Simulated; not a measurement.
Reaction (ligand exchange at a Ge–C bond): `CC#[C][GeH3]` + `BC(=C)O` → `BC(=C)[O][GeH3]` + `C#CC`

Computed with an electronic-structure code on PBE0-D4/def2-TZVP structures; ΔE is electronic, products minus reactants. CCSD(T)/CBS adds triple-zeta CCSD(T) − MP2 to the extrapolated MP2 energy (def2 sets, frozen cores). This one scheme is used for every species. Functionals use def2-TZVPP. B3LYP here is the variant with VWN-RPA as its local correlation; programs differ in this. For Ge outer-core shells are correlated without core-valence functions, which leaves a few kJ/mol of doubt a bond. Scalar relativity is left out up to krypton. One conformer a species, not always the lowest.

```tsv
level	ΔE (kcal/mol)	difference from CCSD(T)/CBS
PBE-D4	1.4	1.1
r2SCAN-D4	0.7	0.4
PBE0-D4	1.6	1.3
B3LYP-D4	-0.6	-0.9
ωB97X-V	-0.1	-0.4
ωB97M-V	0.1	-0.2
B2PLYP	0.3	0.0
PBE	2.2	1.9
PBE0	2.2	1.9
B3LYP	0.7	0.4
SCS-MP2/def2-TZVPP	0.2	-0.1
CCSD/def2-TZVPP	0.6	0.3
HF/def2-QZVPP	-0.4	-0.7
SCS-MP2/def2-QZVPP	0.0	-0.3
HF/CBS(def2)	-0.4	-0.7
CCSD/CBS(def2)	0.4	0.1
CCSD(T)/CBS	0.3	0
```

Largest T1 diagnostic among the species: 0.013.

The D4 term adds −1.2 kcal/mol with B3LYP and −0.7 kcal/mol with PBE0; it sums over pairs of atoms, weighted by their polarisabilities, and B3LYP, whose exchange is more repulsive, gets the larger term.

CCSD(T)/CBS has its own doubt, a few kJ/mol and more with outer-core shells, so smaller differences from it don't rank the levels.

Wall times of runs on species here (7 to 12 atoms): PBE-D4/def2-TZVPP single point (4 runs), 0.7 to 13 s each; B3LYP-D4/def2-TZVPP single point (4 runs), 0.95 to 17 s each; PBE0-D4/def2-TZVP relaxation (4 runs), 4.9 to 92 s each; PBE0-D4/def2-TZVP vibrational analysis (2 runs), 21 s to 6.5 min each. They ran on 2 to 4 threads of various Arm Neoverse and Intel Xeon processors. The hosts were shared, so the times are rough. The program was a development build.
